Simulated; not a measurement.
Basis sets compared for W(NH)2(CH2SiH3)2 (C₂H₁₂N₂Si₂W). The state is a singlet with charge 0. Geometry r2SCAN-D4/def2-SVP. The program on 4 threads of Arm Neoverse V1 on a shared host; times are rough, and most runs start from earlier orbitals.

```xyz
19

W     0.221   -0.041   -0.048
N     0.484   -1.356   -1.191
H     1.068   -1.972   -1.754
N     1.703    0.726    0.518
H     2.714    0.840    0.554
C    -0.748   -0.868    1.643
Si    0.132   -2.240    2.583
H    -0.942   -0.031    2.344
H    -1.721   -1.263    1.286
H     0.345   -3.424    1.697
H     1.459   -1.770    3.082
H    -0.672   -2.688    3.767
C    -0.911    1.440   -1.053
Si   -0.189    2.195   -2.617
H    -1.882    0.970   -1.313
H    -1.099    2.253   -0.323
H     1.134    2.829   -2.335
H    -0.003    1.145   -3.663
H    -1.093    3.251   -3.177
```

In the def2 sets W takes a core potential; there is no spin–orbit coupling.

```
           level  functions  energy (Eh)  HOMO (eV)  LUMO (eV)  wall time
 PBE-D4/def2-SVP        184    -838.2490      -6.13      -2.38      3.4 s
PBE0-D4/def2-SVP        184    -838.2594      -7.35      -1.63      4.8 s
```

**Question.** Estimate the rows for PBE-D4/def2-TZVP, PBE0-D4/def2-TZVP.

**Answer.** 
```json
{"level": "PBE-D4/def2-TZVP", "functions": "310", "energy (Eh)": "-838.6851", "HOMO (eV)": "-6.22", "LUMO (eV)": "-2.50", "wall time": "5.5 s"}
{"level": "PBE0-D4/def2-TZVP", "functions": "310", "energy (Eh)": "-838.6932", "HOMO (eV)": "-7.42", "LUMO (eV)": "-1.69", "wall time": "9.5 s"}
```
